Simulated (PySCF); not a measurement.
**C₆ coefficients of unlike pairs at CAM-B3LYP**

Calculated with PySCF 2.14 from the dipole response of each species, C₆(A,B) = (3/π) ∫ α_A(iu) α_B(iu) du, in atomic units, from isotropic polarisabilities. For ions this is the dispersion term alone; charge-induced terms of lower order in 1/R come first.

| species | configuration | basis | relativity | α (bohr³) | C₆ (like pair) |
| --- | --- | --- | --- | --- | --- |
| Au(2+) | [Xe] 4f14 5d9 (2D) | def2-QZVPPD with the def2 core potential (60 electrons) (7s5p4d4f2g) | core potential | 8.583 | 56.02 |
| Rn | [Rn] (1S) | aug-cc-pVDZ-PP with ECP60MDF (5s4p3d) | core potential | 31.85 | 374.6 |
| He | 1s2 (1S) | aug-cc-pVTZ with one added diffuse shell each of s, p, d type (5s4p3d) | none | 1.525 | 1.656 |

Task: Estimate C₆ for He with Rn.

Result: The integral gives 23.76. The combination rule 2 C_A C_B / (C_A α_B/α_A + C_B α_A/α_B) gives 23.62 and the geometric mean 24.91.

No spin-orbit coupling is included.

The other pairs:

```csv
pair,C₆
"He, Au(2+)",9.594
"Rn, Au(2+)",135.0
```
